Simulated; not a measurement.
Results of a calculation; reference values are marked as such.
All-electron atom: the tellurium ion Te3+ in [Kr] 4d10 5s2 5p0.75 6p0.25 (fractional occupations, a model configuration).

Code: a radial shooting solver on a logarithmic mesh with Libxc functionals. Model: Dirac Kohn-Sham, SOGGA, spin-unpolarised, spherical densities, finite nucleus; open shells fill j = l - 1/2 first; Fermi nuclear charge, rms radius 4.7423 fm.

Energy parts (eV):
part                       energy
total                 -184796.935
kinetic                195419.852
electron-nucleus      -447451.002
Hartree                 71908.751
exchange-correlation    -4674.536

Orbitals (lengths in bohr, moments of r in powers of bohr; <r^-3> diverges for s and p1/2; r(max) is where P^2 peaks):
| orbital | occ. | eigenvalue (eV) | <r^-3> | r(max) | small-component weight |
|---|---|---|---|---|---|
| 1s1/2 | 2 | -31620.98 | - | 0.01794 | 3.66e-02 |
| 2s1/2 | 2 | -4875.148 | - | 0.1015 | 7.80e-03 |
| 2p1/2 | 2 | -4570.566 | - | 0.07796 | 7.83e-03 |
| 2p3/2 | 4 | -4296.278 | 4904 | 0.08266 | 7.44e-03 |
| 3s1/2 | 2 | -995.8085 | - | 0.2930 | 2.29e-03 |
| 3p1/2 | 2 | -870.4824 | - | 0.2793 | 2.23e-03 |
| 3p3/2 | 4 | -819.3605 | 933.1 | 0.2899 | 2.13e-03 |
| 3d3/2 | 4 | -597.9943 | 148.5 | 0.2360 | 2.01e-03 |
| 3d5/2 | 6 | -587.3001 | 137.7 | 0.2391 | 1.98e-03 |
| 4s1/2 | 2 | -196.0442 | - | 0.7012 | 6.45e-04 |
| 4p1/2 | 2 | -152.9323 | - | 0.7214 | 5.83e-04 |
| 4p3/2 | 4 | -143.1809 | 178.1 | 0.7459 | 5.50e-04 |
| 4d3/2 | 4 | -74.2661 | 21.10 | 0.8053 | 4.10e-04 |
| 4d5/2 | 6 | -72.7808 | 19.38 | 0.8142 | 4.01e-04 |
| 5s1/2 | 2 | -43.5637 | - | 1.722 | 1.25e-04 |
| 5p1/2 | 0.75 | -33.2126 | - | 1.926 | 9.79e-05 |
| 5p3/2 | 0 | -31.9503 | 23.18 | 1.992 | 9.27e-05 |
| 6p1/2 | 0.25 | -14.0938 | - | 4.491 | 2.99e-05 |
| 6p3/2 | 0 | -13.7693 | 6.028 | 4.604 | 2.90e-05 |

The highest occupied level is 6p1/2 at -14.094 eV. The configuration is held as typed, so some empty levels lie below it. The density falls to 0.001 e/bohr^3 at r = 3.66 bohr.

Run time: the calculation behind this took 0.18 s on one thread (processor not recorded).
